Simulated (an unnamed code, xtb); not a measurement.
One start, two levels: GeCl(OH)3, start shape: square pyramidal with the centre at the apex.

```xyz
8

Ge     0.1674     0.6988     0.5021
Cl    -0.2199     1.5452    -1.4590
O     -1.6354     0.4793     0.4039
H     -1.9351    -0.1561    -0.2649
O      0.0169    -1.0174     1.0853
H     -0.2828    -1.6528     0.4165
O      1.4952    -0.0887    -0.4596
H      2.3935     0.1917    -0.2243
```
Charge 0, spin multiplicity 1.

With GFN2-xTB as run in xtb the first stationary point (minimum) lies 109.6 kcal/mol below the start; the intended bonds are there, in a shape that is tetrahedral; point group C3.

Problem. What does PBE0/def2-TZVP, restricted (unnamed code) give from the same start?

Solution. The same connectivity: the first stationary point (minimum) lies 153.1 kcal/mol below the start; the intended bonds are there, in a shape that is tetrahedral; point group C1.
Bond lengths (Å): Ge1–Cl2 2.131, Ge1–O3 1.750, Ge1–O5 1.756, Ge1–O7 1.748, O3–H4 0.961, O5–H6 0.961, O7–H8 0.962; angles (°): Cl2–Ge1–O3 114.1, Cl2–Ge1–O5 108.3, Cl2–Ge1–O7 106.2, O3–Ge1–O5 106.5, O3–Ge1–O7 107.2, O5–Ge1–O7 114.7, Ge1–O3–H4 112.2, Ge1–O5–H6 113.1, Ge1–O7–H8 111.4.  Bonds are judged by distance (1.2 times the sum of covalent radii, 1.32 for bridging hydrogen, 1.5 where pieces are held stiffly; atoms across a flat four-ring of two O, N, S or halogen bridges, and doubly bridged s-block atoms, are not joined).
